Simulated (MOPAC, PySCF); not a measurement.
C10H8N2, SMILES `c1cncc(-c2cccnc2)c1` (C–C–C–C torsion 37°), neutral singlet in the gas phase. 

Z-matrix (Å, degrees):
```
C
C 1 1.4043
H 2 1.0924 1 120.17
C 2 1.3934 3 120.47 1 -178.58
H 4 1.0920 2 120.98 3 -0.99
C 4 1.3981 5 120.41 2 -179.24
N 6 1.3351 4 122.99 5 179.83
C 7 1.3314 6 118.06 4 -0.21
H 6 1.0960 7 116.66 8 179.72
H 8 1.0962 7 116.32 6 178.37
C 1 1.4790 2 121.99 3 1.55
C 11 1.4043 1 121.99 2 -143.14
H 12 1.0923 11 120.17 1 1.55
C 12 1.3934 13 120.47 11 -178.58
H 14 1.0920 12 120.98 13 -0.99
C 14 1.3981 15 120.41 12 -179.24
N 16 1.3351 14 122.99 15 179.83
C 17 1.3314 16 118.06 14 -0.21
H 16 1.0960 17 116.66 18 179.72
H 18 1.0962 17 116.32 16 178.37
```
Charge 0, spin multiplicity 1.

All levels are single points at this geometry (B3LYP-D3(BJ)/def2-SVP); Pople sets use spherical d functions. Orbital energies aren't observables, and empty levels follow the basis.

TPSSh-D3(BJ)/def2-TZVP in PySCF gives dipole (D) = 1.23.

Q: Estimate the dipole (D) from each of these levels: PBE-D3(BJ)/def2-TZVP in PySCF; B3LYP/3-21G in PySCF; B3LYP/6-311+G** in PySCF; M06-2X/6-31G* in PySCF; SVWN5/6-31G* in PySCF; HF/3-21G in PySCF; HF/6-31G* in PySCF; PM3 in MOPAC.

A: 
```json
[
 {"level": "PBE-D3(BJ)/def2-TZVP in PySCF", "dipole (D)": "1.22"},
 {"level": "B3LYP/3-21G in PySCF", "dipole (D)": "1.28"},
 {"level": "B3LYP/6-311+G** in PySCF", "dipole (D)": "1.32"},
 {"level": "M06-2X/6-31G* in PySCF", "dipole (D)": "1.25"},
 {"level": "SVWN5/6-31G* in PySCF", "dipole (D)": "1.23"},
 {"level": "HF/3-21G in PySCF", "dipole (D)": "1.40"},
 {"level": "HF/6-31G* in PySCF", "dipole (D)": "1.33"},
 {"level": "PM3 in MOPAC", "dipole (D)": "1.12"}
]
```
